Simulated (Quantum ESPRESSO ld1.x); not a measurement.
The numbers below are computed, except where a source is named.
The americium ion Am+, configuration [Rn] 5f6.5 6d0.5 7s1 (fractional occupations, a model configuration).

Level of theory: Dirac Kohn-Sham, LDA (Slater exchange, Perdew-Zunger correlation), spin-unpolarised, spherical densities, point nucleus; open shells fill j = l - 1/2 first (ld1.x of Quantum ESPRESSO 7.5).

Energy parts (eV):
total: -830102
kinetic: 1038026
electron-nucleus: -2162301
Hartree: 307591
exchange-correlation: -13418

Orbitals (lengths in bohr, moments of r in powers of bohr; <r^-3> diverges for s and p1/2; r(90%) holds 90 % of the orbital's charge):
orbital  occ.  eigenvalue (eV)  <r^-3>  r(90%)       <r^4>  small-component weight
1s1/2       2          -125253       -  0.0242   1.645e-07                1.38e-01
2s1/2       2         -23686.0       -  0.0853  0.00002196                3.26e-02
2p1/2       2         -22861.1       -  0.0737  0.00001245                3.28e-02
2p3/2       4         -18366.7   39710  0.0878  0.00002485                2.73e-02
3s1/2       2         -6044.63       -   0.207   0.0007808                1.12e-02
3p1/2       2         -5670.23       -   0.199   0.0006587                1.12e-02
3p3/2       4         -4625.92    9983   0.226    0.001089                9.59e-03
3d3/2       4         -4041.40    1784   0.201   0.0006829                9.49e-03
3d5/2       6         -3833.48    1346   0.209   0.0007870                9.10e-03
4s1/2       2         -1572.73       -   0.435     0.01561                4.14e-03
4p1/2       2         -1402.75       -   0.437     0.01576                4.03e-03
4p3/2       4         -1125.80    2681   0.490     0.02482                3.41e-03
4d3/2       4         -857.723   453.0   0.495     0.02552                3.20e-03
4d5/2       6         -807.379   332.2   0.510     0.02885                3.05e-03
4f5/2       6         -454.156   83.72   0.512     0.02903                2.71e-03
4f7/2       8         -440.672   78.01   0.520     0.03080                2.65e-03
5s1/2       2         -359.437       -   0.884      0.2694                1.38e-03
5p1/2       2         -291.756       -   0.923      0.3190                1.28e-03
5p3/2       4         -223.209   660.2    1.04      0.5090                1.06e-03
5d3/2       4         -124.605   93.47    1.18      0.8339                8.53e-04
5d5/2       6         -114.416   67.39    1.22      0.9589                8.03e-04
6s1/2       2         -58.4022       -    1.97       6.603                3.33e-04
6p1/2       2         -38.6939       -    2.23       10.90                2.64e-04
6p3/2       4         -27.8220   98.42    2.62       20.62                1.93e-04
5f5/2       6         -10.8481   7.860    2.12       10.60                3.75e-04
5f7/2     0.5          -9.6561   7.045    2.22       12.95                3.55e-04
7s1/2       1          -9.6395       -    5.23       321.3                4.63e-05
6d3/2     0.5          -7.8546   5.831    4.43       164.2                7.26e-05
6d5/2       0          -7.2466   3.916    4.69       204.3                6.40e-05

The highest occupied level is 6d3/2 at -7.855 eV. The density falls to 0.001 e/bohr^3 at r = 4.60 bohr. Summed over all electrons, <r^2> = 74.26 bohr^2, which gives a Langevin (diamagnetic) susceptibility term of -58.8 x 10^-6 cm^3/mol.

The run behind this took 0.94 s (wall time) on one thread (processor not recorded).
